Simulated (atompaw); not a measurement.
# PBEsol PAW (atompaw) dataset for Ce (Z = 58), scalar-relativistic all-electron reference.

atompaw 4.2.0.5 input, output lines left out:

```
Ce 58
GGA-PBESOL scalarrelativistic loggrid 2001 logderivrange -5 5 251
6 6 5 4 0 0
6 0 1
6 1 0
5 2 1
4 3 1
0 0 0
c
c
c
c
v
v
c
c
c
v
v
c
c
v
c
2
2.80 2.45 1.90 1.90
n
n
y
-0.3
n
custom rrkj vanderbiltortho sinc
bessel
2.60
2.80
2.80
2.50
2.80
2.80
```

Estimate the cutoffs (Ry, on a coarse ladder) from which the occupation-weighted sum of valence levels, in a spherical-Bessel basis at the reference potential, stays within 10 and 1 mRy of its value at 400 Ry.

12 Ry and 18 Ry.

What does a ghost test show?

No extra level below or beside the all-electron valence levels (s, p, d, f tested).

Is the overlap operator S = 1 + Σ q|β⟩⟨β| positive definite (Bessel basis up to 400 Ry)?

Yes: its lowest eigenvalue is 0.07 (s channel).

Timing: the atompaw run behind this took 11 s of wall time on one thread (processor not recorded).
